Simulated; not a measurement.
C₁₈H₂₄⁺, a nanocrystal cut from hexagonal diamond. Total charge 1; doublet. Geometry r2SCAN-D4/def2-SVP, that of the neutral singlet.

```xyz
42

C    -0.892   -2.844    0.396
C    -0.258   -2.432    1.750
C    -0.818   -1.672   -0.586
C    -1.575   -0.459   -0.022
C     0.239   -0.986    1.667
C    -0.932   -0.041    1.349
C    -1.512    0.732   -0.992
C    -2.271    1.928   -0.410
C    -0.455    1.418    1.261
C    -1.636    2.341    0.943
C     0.647   -1.266   -0.818
C     1.290   -0.849    0.554
C     0.745   -0.089   -1.801
C    -0.037    1.099   -1.217
C     1.802    0.597    0.452
C     0.607    1.516    0.154
C     2.211    0.299   -2.016
C     2.846    0.710   -0.662
H    -1.945   -3.146    0.529
H    -0.371   -3.716   -0.035
H    -0.989   -2.522    2.571
H     0.584   -3.095    2.009
H    -1.270   -1.962   -1.553
H    -2.633   -0.739    0.130
H     0.692   -0.688    2.631
H    -1.683   -0.122    2.156
H    -1.962    0.435   -1.958
H    -3.334    1.661   -0.281
H    -2.245    2.764   -1.129
H     0.000    1.709    2.226
H    -2.375    2.285    1.760
H    -1.285    3.386    0.912
H     1.192   -2.130   -1.241
H     2.142   -1.513    0.786
H     0.289   -0.383   -2.764
H     0.016    1.943   -1.928
H     2.251    0.890    1.419
H     0.966    2.560    0.098
H     2.753   -0.552   -2.464
H     2.269    1.124   -2.746
H     3.711    0.068   -0.421
H     3.228    1.744   -0.704
```

Single mean-field runs in def2-TZVP are fitted with def2-universal-jkfit. At PBE-D4/def2-TZVP the gap within one spin of the charge 1 doublet nearly closes, so an electron or hole may be smeared out by delocalisation error.

Question: Estimate the α-spin orbital energies around the gap (eV) with PBE-D4/def2-TZVP, PBE0-D4/def2-TZVP, BHLYP-D4/def2-TZVP.

Answer: 
| orbital | PBE-D4/def2-TZVP | PBE0-D4/def2-TZVP | BHLYP-D4/def2-TZVP |
| --- | --- | --- | --- |
| HOMO−5 | -11.21 | -12.55 | -13.83 |
| HOMO−4 | -11.15 | -12.48 | -13.74 |
| HOMO−3 | -10.67 | -12.00 | -13.31 |
| HOMO−2 | -10.37 | -11.62 | -12.86 |
| HOMO−1 | -10.19 | -11.46 | -12.71 |
| HOMO | -10.00 | -11.24 | -12.47 |
| LUMO | -3.76 | -2.95 | -2.28 |
| LUMO+1 | -2.90 | -2.08 | -1.43 |
| LUMO+2 | -2.84 | -2.01 | -1.37 |
| LUMO+3 | -2.76 | -1.96 | -1.36 |
| LUMO+4 | -2.41 | -1.53 | -0.81 |
| LUMO+5 | -2.40 | -1.52 | -0.79 |
| β HOMO | -9.96 | -11.19 | -12.40 |
| β LUMO | -9.96 | -9.82 | -9.58 |

Wall times with 42 atoms in the input: BHLYP-D4/def2-TZVP single point, 27 s; PBE0-D4/def2-TZVP single point, 27 s; PBE-D4/def2-TZVP single point, 35 s. They ran on one NVIDIA H100 GPU, with 2 threads of AMD EPYC 7R13. Launch command: `dft run in.yaml --threads 2 --pin off --events-out ev --progress --plain --max-ram 22528MiB --backend cuda --devices 0, --max-vram 18GiB`. Each time covers all that its run computed. The hosts and some GPUs were shared, so the times are rough. The program was a development build.
